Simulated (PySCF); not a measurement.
The PySCF input, for N-protonated thiourea with one N–H bond (first N to sixth atom) stretched far beyond its normal length, not the relaxed cation:
```python
from pyscf import gto, scf, mcscf
import numpy

mol = gto.M(
    atom='''
N     1.144349   -1.060362   -0.251063
C     0.119105   -0.235394   -0.050813
N    -1.237695   -0.947136   -0.141833
S     0.093242    1.340962    0.261319
H     1.064422   -2.047133   -0.442946
H     3.379548   -0.129073   -0.148739
H    -1.955910   -0.223575    0.027200
H    -1.338686   -1.685851    0.570243
H    -1.398583   -1.361652   -1.072018
''',
    basis='sto-3g',
    charge=1,
    spin=0,
    verbose=3,
)

mf = scf.RHF(mol)
mf.kernel()
mc = mcscf.CASSCF(mf, 4, 6)
mc.fix_spin_(ss=0.0)
mc.kernel()
occ = numpy.linalg.eigvalsh(mc.fcisolver.make_rdm1(mc.ci, mc.ncas, mc.nelecas))[::-1]
ss = mc.fcisolver.spin_square(mc.ci, mc.ncas, mc.nelecas)[0]
print('natural occupations', occ.round(4), ' <S^2>', round(ss, 4))
```

Task: What does this run give for the nuclear repulsion energy, number of basis functions, SCF-reference HOMO energy, SCF-reference HOMO-LUMO gap, SCF-reference Mulliken (on the basis functions themselves) charges in atom order, natural occupations of the active orbitals?

Result: 
| Item | Result |
|---|---|
| nuclear repulsion energy | 162.0469 Eh |
| number of basis functions | 29 |
| SCF-reference HOMO energy | -10.26 eV |
| SCF-reference HOMO-LUMO gap | 5.10 eV |
| SCF-reference Mulliken (on the basis functions themselves) charges in atom order | N1 -0.35, C2 0.10, N3 -0.36, S4 0.04, H5 0.20, H6 0.43, H7 0.32, H8 0.31, H9 0.31 |
| natural occupations of the active orbitals | 2.00, 2.00, 1.00, 1.00 |
